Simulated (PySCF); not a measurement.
# Ionisation energy of No⁶⁰⁺ by level of theory

No⁶⁰⁺ [Kr] 4d6 [4d3/2^4 4d5/2^2, M_J = 4] → No⁶¹⁺ [Kr] 4d5 [4d3/2^4 4d5/2^1, M_J = 5/2], as a difference of total energies. Calculation: PySCF 2.14, in an uncontracted even-tempered set (16 s from 11 bohr⁻², ratio 2.8; 14 p from 14 bohr⁻², ratio 2.8; 9 d from 14 bohr⁻², ratio 2.8; 3 f from 54 bohr⁻², ratio 3); the two-component X2C-1e Hamiltonian. Correlated levels: [Ar] 3d10 frozen; the 90 highest virtual spinors dropped. "Screened" scales the spin-orbit matrix elements by Boettger's factors to mimic the two-electron term; Breit and QED terms are absent.

| method | ionisation energy (eV) |
| --- | --- |
| GHF (spin-free) | 3993.3 |
| GMP2 (spin-free) | 3993.6 |
| GHF (screened spin-orbit) | 3962.0 |
| GMP2 (screened spin-orbit) | 3961.7 |

Breit and QED terms and the two-electron picture change are absent.

The spin-free rows relax to the high-spin LS determinant and lack the spin-orbit shift.

The labels give the starting determinants; with spin-orbit coupling the two ends relaxed to ⟨J²⟩ = 20.00, ⟨L²⟩ = 14.15, ⟨S²⟩ = 2.94 and ⟨J²⟩ = 8.75, ⟨L²⟩ = 7.51, ⟨S²⟩ = 2.85.

For comparison: 3962 ± 10 eV (theoretical estimate listed by NIST; NIST Atomic Spectra Database, ionization energies).
